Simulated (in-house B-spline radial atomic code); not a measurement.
Spin-orbit splittings of orbital energies (j = l + 1/2 less j = l - 1/2) and ratios of mean radii (lower j over upper j) along the 45-electron series, configuration [Kr] 4d9. Computed with a B-spline radial code for spherical atoms: Dirac-Hartree-Fock, average of the configuration, finite nuclei.

```csv
ion,Z,splitting of 3p (eV),radius ratio of 3p,splitting of 4d (eV),radius ratio of 4d,splitting of 4p (eV),radius ratio of 4p
Os31+,76,342.94,0.92649,19.876,0.98336,97.499,0.94512
Ir32+,77,366.1,0.92439,21.397,0.98297,104.89,0.94365
Pt33+,78,390.54,0.92224,23.002,0.98256,112.72,0.94215
Au34+,79,?,?,?,?,?,?
Hg35+,80,443.54,0.91781,26.48,0.98173,129.8,0.93903
Tl36+,81,472.23,0.91552,28.358,0.9813,139.1,0.93741
Pb37+,82,?,?,?,?,?,?
Bi38+,83,?,?,?,?,?,?
Po39+,84,567.88,0.90835,34.591,0.97996,170.31,0.93233
At40+,85,603.23,0.90586,36.88,0.9795,181.91,0.93055
Rn41+,86,640.42,0.90331,39.28,0.97903,194.16,0.92874
```

**Question.** Fill in the row of Au34+.

**Answer.** splitting of 3p (eV): 416.33; radius ratio of 3p: 0.92005; splitting of 4d (eV): 24.696; radius ratio of 4d: 0.98215; splitting of 4p (eV): 121.02; radius ratio of 4p: 0.94061.

**Question.** Fill in the row of Pb37+.

**Answer.** splitting of 3p (eV): 502.46; radius ratio of 3p: 0.91318; splitting of 4d (eV): 30.333; radius ratio of 4d: 0.98086; splitting of 4p (eV): 148.93; radius ratio of 4p: 0.93576.

**Question.** Fill in the row of Bi38+.

**Answer.** splitting of 3p (eV): 534.32; radius ratio of 3p: 0.91079; splitting of 4d (eV): 32.41; radius ratio of 4d: 0.98041; splitting of 4p (eV): 159.33; radius ratio of 4p: 0.93406.

**Question.** With what power of Z does the column «splitting of 4d (eV)» change over this range?

**Answer.** A fit of the logarithm of its size against log Z from Z = 76 to 86 has slope 5.51. An unscreened hydrogenic electron would give 4 at low Z; screening and relativity both raise the apparent power.

Run times: 11 timed runs behind this needed 0.6 to 1.2 s of wall time each (median 0.73 s), on one thread (processor not recorded).
